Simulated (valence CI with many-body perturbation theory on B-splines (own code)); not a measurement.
# E1 transitions of Og111+

Method: relativistic CI+MBPT: five valence electrons over a frozen Dirac-Fock core [He], radial functions for each j: 9 s, 9 p, 8 d, 6 f, 3 g, 1 h, with the one-electron correlation potential Σ1, the two-electron term Σ2, the three-electron term Σ3, Breit, model QED; selected CI, second order for the rest (own B-spline code, finite nucleus).

The last digits are not significant, and no measured levels were compared; by estimate large intervals hold to a few tenths of a per cent, small ones and those within an open d or f shell to about a per cent. Among the levels kept, up to 590 cm⁻¹ of a level comes from second order outside the variational space, and about a tenth of that is noise between levels of different J, which matters for small intervals. The start configuration was taken from a lighter ion of the sequence.

Lines 151 to 200 of 231 in falling wavelength, among levels below 38218 eV, chosen from the strongest by gf and those to the six lowest levels. Wavelengths and rates use the calculated energies. Electric multipoles are in the length gauge, E1 and E2 with the static RPA response of the core. Weak lines are less certain than strong ones. Lines between different terms over intervals too small for the method are left out, as are lines whose strength nearly cancels. The highest levels of a list are the least certain.

Levels are named by their leading jj configuration (3d3/2^4 stands for four electrons in 3d with j = 3/2), which in mixed levels can hold well under half, so a name can repeat and another be missing. Letters in brackets count levels of one name in rising energy.

```
λ vac (Å)                               Upper                       Lower   A (s⁻¹)  S (a.u.) with core polarisation  S without
   0.7800     (2s 2p1/2^2 2p3/2 3s) J=3/2 [b]     (2s^2 2p1/2^2 3s) J=1/2  2.21e+15                         2.07e-03   2.07e-03
   0.7763        (2s 2p1/2 2p3/2^3) J=3/2 [b]  (2s^2 2p1/2 2p3/2^2) J=5/2  2.96e+15                         2.74e-03   2.74e-03
   0.7760        (2s 2p1/2 2p3/2^3) J=3/2 [b]  (2s^2 2p1/2 2p3/2^2) J=3/2  2.03e+14                         1.87e-04   1.87e-04
   0.7757            (2s 2p1/2 2p3/2^3) J=1/2  (2s^2 2p1/2 2p3/2^2) J=3/2  3.16e+15                         1.45e-03   1.45e-03
   0.7722             (2p1/2^2 2p3/2^3) J=3/2  (2s 2p1/2^2 2p3/2^2) J=5/2  9.51e+14                         8.65e-04   8.65e-04
   0.7574          (2s^2 2p1/2^2 4p1/2) J=1/2  (2s 2p1/2^2 2p3/2^2) J=1/2  8.87e+10                         3.80e-08   3.80e-08
   0.7447             (2s^2 2p1/2^2 5s) J=1/2  (2s^2 2p1/2^2 3p1/2) J=1/2  7.10e+13                         2.89e-05   2.89e-05
   0.7363          (2s^2 2p1/2^2 5p1/2) J=1/2     (2s^2 2p1/2^2 3s) J=1/2  4.34e+14                         1.71e-04   1.71e-04
   0.7330             (2s^2 2p1/2^2 4s) J=1/2  (2s^2 2p1/2 2p3/2^2) J=1/2  5.65e+09                         2.20e-09   2.20e-09
   0.7272             (2s^2 2p1/2^2 4s) J=1/2  (2s^2 2p1/2 2p3/2^2) J=3/2  1.78e+10                         6.75e-09   6.75e-09
   0.6813          (2s^2 2p1/2^2 4p3/2) J=3/2  (2s 2p1/2^2 2p3/2^2) J=1/2  1.28e+11                         8.02e-08   8.02e-08
   0.6730          (2s^2 2p1/2^2 4p3/2) J=3/2  (2s 2p1/2^2 2p3/2^2) J=5/2  3.54e+11                         2.13e-07   2.13e-07
   0.6657          (2s^2 2p1/2^2 4f5/2) J=5/2  (2s 2p1/2^2 2p3/2^2) J=3/2  1.88e+11                         1.64e-07   1.64e-07
   0.6576          (2s^2 2p1/2^2 4f5/2) J=5/2  (2s 2p1/2^2 2p3/2^2) J=5/2  1.47e+10                         1.24e-08   1.24e-08
   0.6574          (2s^2 2p1/2^2 4d3/2) J=3/2  (2s^2 2p1/2 2p3/2^2) J=1/2  1.97e+08                         1.10e-10   1.10e-10
   0.6529          (2s^2 2p1/2^2 4d3/2) J=3/2  (2s^2 2p1/2 2p3/2^2) J=5/2  2.73e+09                         1.50e-09   1.50e-09
   0.6527          (2s^2 2p1/2^2 4d3/2) J=3/2  (2s^2 2p1/2 2p3/2^2) J=3/2  1.19e+09                         6.52e-10   6.53e-10
   0.6521          (2s^2 2p1/2^2 4f7/2) J=7/2  (2s 2p1/2^2 2p3/2^2) J=5/2  2.17e+11                         2.38e-07   2.38e-07
   0.6410          (2s^2 2p1/2^2 4d5/2) J=5/2  (2s^2 2p1/2 2p3/2^2) J=5/2  5.45e+09                         4.25e-09   4.24e-09
   0.6407          (2s^2 2p1/2^2 4d5/2) J=5/2  (2s^2 2p1/2 2p3/2^2) J=3/2  4.55e+10                         3.54e-08   3.54e-08
   0.6215      (2s^2 2p1/2 2p3/2 3p1/2) J=1/2  (2s 2p1/2^2 2p3/2^2) J=3/2  1.54e+12                         3.65e-07   3.65e-07
   0.6215      (2s^2 2p1/2 2p3/2 3p1/2) J=5/2  (2s 2p1/2^2 2p3/2^2) J=3/2  2.44e+11                         1.73e-07   1.73e-07
   0.6214  (2s^2 2p1/2 2p3/2 3p1/2) J=3/2 [a]  (2s 2p1/2^2 2p3/2^2) J=1/2  5.24e+11                         2.48e-07   2.48e-07
   0.6214      (2s^2 2p1/2 2p3/2 3p1/2) J=1/2  (2s 2p1/2^2 2p3/2^2) J=1/2  2.64e+11                         6.25e-08   6.25e-08
   0.6170  (2s^2 2p1/2 2p3/2 3p1/2) J=3/2 [b]  (2s 2p1/2^2 2p3/2^2) J=3/2  4.90e+13                         2.27e-05   2.27e-05
   0.6169  (2s^2 2p1/2 2p3/2 3p1/2) J=3/2 [b]  (2s 2p1/2^2 2p3/2^2) J=1/2  2.66e+13                         1.23e-05   1.23e-05
   0.6145  (2s^2 2p1/2 2p3/2 3p1/2) J=3/2 [a]  (2s 2p1/2^2 2p3/2^2) J=5/2  8.83e+11                         4.04e-07   4.04e-07
   0.6145      (2s^2 2p1/2 2p3/2 3p1/2) J=5/2  (2s 2p1/2^2 2p3/2^2) J=5/2  1.82e+12                         1.25e-06   1.25e-06
   0.6123         (2s 2p1/2^2 2p3/2 3s) J=5/2  (2s 2p1/2^2 2p3/2^2) J=3/2  9.50e+13                         6.46e-05   6.46e-05
   0.6101  (2s^2 2p1/2 2p3/2 3p1/2) J=3/2 [b]  (2s 2p1/2^2 2p3/2^2) J=5/2  3.94e+13                         1.76e-05   1.76e-05
   0.6101     (2s 2p1/2^2 2p3/2 3s) J=3/2 [a]  (2s 2p1/2^2 2p3/2^2) J=3/2  1.56e+14                         7.00e-05   7.00e-05
   0.6099     (2s 2p1/2^2 2p3/2 3s) J=3/2 [a]  (2s 2p1/2^2 2p3/2^2) J=1/2  9.40e+14                         4.21e-04   4.21e-04
   0.6074     (2s^2 2p1/2 2p3/2 3s) J=3/2 [a]  (2s^2 2p1/2 2p3/2^2) J=1/2  2.92e+12                         1.29e-06   1.29e-06
   0.6068         (2s^2 2p1/2 2p3/2 3s) J=1/2  (2s^2 2p1/2 2p3/2^2) J=1/2  9.78e+14                         2.16e-04   2.16e-04
   0.6067     (2s^2 2p1/2 2p3/2 3s) J=3/2 [b]  (2s^2 2p1/2 2p3/2^2) J=1/2  9.74e+14                         4.29e-04   4.29e-04
   0.6062         (2s 2p1/2^2 2p3/2 3s) J=1/2  (2s 2p1/2^2 2p3/2^2) J=3/2  2.43e+15                         5.35e-04   5.35e-04
   0.6060         (2s 2p1/2^2 2p3/2 3s) J=1/2  (2s 2p1/2^2 2p3/2^2) J=1/2  9.95e+14                         2.19e-04   2.19e-04
   0.6055         (2s 2p1/2^2 2p3/2 3s) J=5/2  (2s 2p1/2^2 2p3/2^2) J=5/2  1.37e+15                         9.02e-04   9.02e-04
   0.6054             (2s^2 2p1/2^2 3s) J=1/2  (2s^2 2p1/2^2 2p3/2) J=3/2  2.90e+15                         6.35e-04   6.34e-04
   0.6051     (2s 2p1/2^2 2p3/2 3s) J=3/2 [b]  (2s 2p1/2^2 2p3/2^2) J=3/2  1.32e+15                         5.77e-04   5.77e-04
   0.6050     (2s 2p1/2^2 2p3/2 3s) J=3/2 [b]  (2s 2p1/2^2 2p3/2^2) J=1/2  1.47e+12                         6.45e-07   6.44e-07
   0.6036     (2s^2 2p1/2 2p3/2 3s) J=3/2 [a]  (2s^2 2p1/2 2p3/2^2) J=5/2  2.15e+14                         9.33e-05   9.33e-05
   0.6035         (2s^2 2p1/2 2p3/2 3s) J=5/2  (2s^2 2p1/2 2p3/2^2) J=5/2  1.36e+15                         8.88e-04   8.87e-04
   0.6034     (2s^2 2p1/2 2p3/2 3s) J=3/2 [a]  (2s^2 2p1/2 2p3/2^2) J=3/2  1.25e+15                         5.43e-04   5.43e-04
   0.6033         (2s^2 2p1/2 2p3/2 3s) J=5/2  (2s^2 2p1/2 2p3/2^2) J=3/2  9.70e+13                         6.31e-05   6.31e-05
   0.6033     (2s 2p1/2^2 2p3/2 3s) J=3/2 [a]  (2s 2p1/2^2 2p3/2^2) J=5/2  2.21e+15                         9.59e-04   9.58e-04
   0.6029     (2s^2 2p1/2 2p3/2 3s) J=3/2 [b]  (2s^2 2p1/2 2p3/2^2) J=5/2  2.12e+15                         9.17e-04   9.17e-04
   0.6028         (2s^2 2p1/2 2p3/2 3s) J=1/2  (2s^2 2p1/2 2p3/2^2) J=3/2  2.43e+15                         5.25e-04   5.25e-04
   0.6027     (2s^2 2p1/2 2p3/2 3s) J=3/2 [b]  (2s^2 2p1/2 2p3/2^2) J=3/2  3.08e+14                         1.33e-04   1.33e-04
   0.5984     (2s 2p1/2^2 2p3/2 3s) J=3/2 [b]  (2s 2p1/2^2 2p3/2^2) J=5/2  1.05e+14                         4.45e-05   4.45e-05
```

The run behind this took 2 min of wall time on one thread of Arm Neoverse V2. The host was shared with other jobs, which can slow a run.
